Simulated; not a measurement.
Np23+, configuration [Xe] 4f14 5d2 (the NIST ground configuration). Calculated with a radial shooting solver on a logarithmic mesh with Libxc functionals: scalar-relativistic Kohn-Sham, OLYP, spin-polarised, spherical densities, finite nucleus; open shells are filled with parallel spins first (spin-orbit coupling, left out, can overturn this in heavy ions); Fermi nuclear charge, rms radius 5.7436 fm.

Normalised radial functions P(r) = r R(r), r in bohr:

r         5d down
0.001362   0.0001
0.002031   0.0002
0.00303    0.0006
0.004521   0.0018
0.006744   0.0050
0.01006    0.0138
0.01501    0.0368
0.02239    0.0919
0.0334     0.2071
0.04983    0.3953
0.07375    0.5702
0.11       0.4742
0.1641    -0.1411
0.2448    -0.7970
0.3653    -0.3672
0.5449     0.9584
0.8129     1.3190
1.213      0.5114
1.809      0.0510

5d down (empty): eigenvalue -574.63 eV, 2 radial nodes at r = 0.153, 0.411 bohr, <r> = 0.750 bohr, 90 % of the charge inside 1.06 bohr.

The calculation behind this took 0.29 s of wall time on one thread (processor not recorded).
